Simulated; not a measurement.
The numbers below are computed, except where a source is named.
Neutral meitnerium, 109 electrons, occupied as [Rn] 5f14 6d7.25 7s1.75 (fractional occupations, a model configuration).

Code: a radial shooting solver on a logarithmic mesh with Libxc functionals. Model: scalar-relativistic Kohn-Sham, r2SCAN, spin-unpolarised, spherical densities, finite nucleus; meta-GGA in the generalised Kohn-Sham scheme; Fermi nuclear charge, rms radius 6.02 fm (estimated from 0.836 A^(1/3) + 0.57 fm).

Energy parts (hartree):
| part | energy |
|---|---|
| total | -43594.8503 |
| kinetic | 56391.6021 |
| electron-nucleus | -115016.8915 |
| Hartree | 15677.7571 |
| exchange-correlation | -647.3181 |

Orbitals (lengths in bohr, moments of r in powers of bohr; <r^-3> diverges for s and p1/2):
orbital,occ.,eigenvalue (hartree),<r^4>,<1/r>,<r^2>,<r^-3>
1s,2,-6565.256,7.408e-08,174.5,0.0001548,-
2s,2,-1320.148,9.186e-06,41.25,0.002258,-
2p,6,-1010.971,0.00001058,30.23,0.002286,101900
3s,2,-351.6111,0.0003253,14.81,0.01463,-
3p,6,-268.5820,0.0004641,11.82,0.01720,26540
3d,10,-215.0193,0.0003724,10.67,0.01465,2419
4s,2,-99.00785,0.006106,6.476,0.06549,-
4p,6,-72.05676,0.009606,5.355,0.08152,7618
4d,10,-51.56678,0.01173,4.797,0.08803,652.8
4f,14,-32.13341,0.01094,4.438,0.08043,152.5
5s,2,-24.81785,0.09210,3.035,0.2577,-
5p,6,-15.99887,0.1640,2.514,0.3412,2093
5d,10,-8.63539,0.2890,2.142,0.4429,157.4
5f,14,-1.85428,0.8700,1.681,0.7043,25.32
6s,2,-4.16533,1.787,1.354,1.123,-
6p,6,-1.89383,4.768,1.036,1.793,382.3
6d,7.25,-0.21386,42.42,0.6565,4.686,13.86
7s,1.75,-0.30116,106.3,0.4728,8.204,-

The highest occupied level is 6d at -5.819 eV. The density falls to 0.001 e/bohr^3 at r = 4.51 bohr.

Run time: the calculation behind this took 0.23 s on one thread of Arm Neoverse N1. The host was shared with other jobs.
